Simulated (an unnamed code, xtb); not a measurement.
One start, two levels: H8Si4 (intended: SMILES [SiH2]1[SiH2][SiH2][SiH2]1), every atom displaced at random, sigma 0.30 A.

```xyz
12

Si     0.2945     1.1711     0.9223
Si    -0.6197     1.4101    -1.1645
Si    -0.9623    -1.9709    -0.6967
Si     0.7963    -0.7366     1.0770
H      1.4344     1.4903     0.7742
H     -0.1994     1.8949     1.9162
H      0.1393     1.0342    -1.8300
H     -1.9894     0.9407    -1.5415
H      0.6726    -1.6707    -1.9585
H     -1.5489    -1.2550    -1.2633
H      2.0407    -1.3651     1.3475
H     -0.0582    -0.9428     2.4174
```
Charge 0, spin multiplicity 1.

With GFN2-xTB (xtb) the first stationary point (minimum) lies 379.9 kcal/mol below the start; the intended bonds are there; point group D4h.

Question: What does PBE0-D3(BJ)/def2-TZVP, restricted as run in the unnamed code give from the same start?

Answer: The same connectivity: the first stationary point (minimum) lies 330.2 kcal/mol below the start; the intended bonds are there; point group D2d.
Distances (Å): Si1–Si2 2.351, Si1–Si4 2.351, Si1–H5 1.487, Si1–H6 1.490, Si2–Si3 2.351, Si2–H7 1.490, Si2–H8 1.487, Si3–Si4 2.351, Si3–H9 1.487, Si3–H10 1.490, Si4–H11 1.490, Si4–H12 1.487; angles (°): Si2–Si1–Si4 86.6, Si2–Si1–H5 120.1, Si2–Si1–H6 109.3, Si4–Si1–H5 120.1, Si4–Si1–H6 109.3, H5–Si1–H6 109.4, Si1–Si2–Si3 86.6, Si1–Si2–H7 109.3, Si1–Si2–H8 120.1, Si3–Si2–H7 109.3, Si3–Si2–H8 120.1, H7–Si2–H8 109.4, Si2–Si3–Si4 86.6, Si2–Si3–H9 120.1 (the first ones only).  Bonds are judged by distance (1.2 times the sum of covalent radii, 1.32 for bridging hydrogen, 1.5 where pieces are held stiffly; atoms across a flat four-ring of two O, N, S or halogen bridges, and doubly bridged s-block atoms, are not joined).
